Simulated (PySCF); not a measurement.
CH5S, SMILES C[SH2+], charge +1. Atoms are numbered in the order given.

```xyz
7

C     -1.2002    -0.0293     0.0000
S      0.6207     0.1112     0.0000
H     -1.5395     0.4936     0.8923
H     -1.5395     0.4936    -0.8923
H     -1.5023    -1.0719     0.0000
H      0.9256    -0.7596     0.9898
H      0.9256    -0.7596    -0.9898
```
Charge +1, spin multiplicity 1.

Geometry optimised at B3LYP-D3(BJ)/def2-TZVP. The isomer is the one that the SMILES or the coordinates give; other isomers of the formula were not compared.

Level of theory: PBE/def2-TZVPD (PySCF).

Mulliken values depend strongly on the basis, most of all with diffuse functions as here. ESP charges are fitted to the potential on shells at 1.4 to 2.0 van der Waals radii. Atomic charges (e):

```
atom  Mulliken  meta-Löwdin  ESP fit    IAO
----  --------  -----------  -------  -----
C1       -0.52        -0.41        …  -0.53
S2        0.04         0.50        …   0.51
H3        0.28         0.19        …   0.22
H4        0.28         0.19        …   0.22
H5        0.31         0.18        …   0.22
H6        0.31         0.17        …   0.17
H7        0.31         0.17        …   0.17
```

Q: Fill in the missing entries. (Estimate from the structure and the level; the computed values follow.)

A: 
- C1, ESP fit: -0.41
- S2, ESP fit: 0.28
- H3, ESP fit: 0.25
- H4, ESP fit: 0.25
- H5, ESP fit: 0.19
- H6, ESP fit: 0.22
- H7, ESP fit: 0.22
